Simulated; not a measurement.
A geometry optimisation was started from the structure below. Ge3H4, drawn as [GeH]1=[GeH][GeH2]1.

```xyz
7

Ge     1.1019    -0.9861    -0.2077
Ge    -1.1855    -0.2696    -0.0273
Ge     0.7552     1.2115     0.0444
H      2.1384    -2.0481    -0.0241
H     -2.0759    -0.1126    -1.2725
H     -1.9495    -0.4049     1.3132
H      1.2154     2.6098     0.1740
```
Charge 0, spin multiplicity 1.

Describe the outcome of relaxing it with PBE/def2-TZVP, restricted.

After 8 energy evaluations the energy has fallen by 4.86 kcal/mol and the intended bonds are there. The end point (C1): first-order saddle, 47i cm⁻¹. The lowest imaginary mode moves mainly H4, H7.
A push along the imaginary mode changes the energy by only 0.00 kcal/mol: the bonds are those of the previous point (now against before: nearly the same geometry). The end point (C1): first-order saddle, 45i cm⁻¹. The lowest imaginary mode moves mainly H7, H4.
A push along the imaginary mode changes the energy by only -0.01 kcal/mol: the bonds are those of the previous point (now against before: nearly the same geometry). The end point (C1): first-order saddle, 57i cm⁻¹. The lowest imaginary mode moves mainly H4, H7.
Displaced along the imaginary mode, the structure relaxes by a further 8.76 kcal/mol and now it rearranges. Newly counted as bonds: Ge3–H4 (3.57 → 1.78 Å). The end point (C1): minimum.

Final geometry:
```xyz
7

Ge     1.1085    -1.5044    -0.5169
Ge    -1.1559    -0.3229    -0.0070
Ge     0.8685     0.9303    -0.1331
H      1.6347    -0.3993     0.7741
H     -2.0044    -0.0021    -1.2572
H     -2.0403    -0.5758     1.2420
H      1.5585     2.0762     0.6798
```

Another start of this set ends 9.39 kcal/mol lower at this level (bonds 3 Ge–Ge, 6 Ge–H; C1). Bonds are judged by distance (1.2 times the sum of covalent radii, 1.32 for bridging hydrogen, 1.5 where pieces are held stiffly; atoms across a flat four-ring of two O, N, S or halogen bridges, and doubly bridged s-block atoms, are not joined).
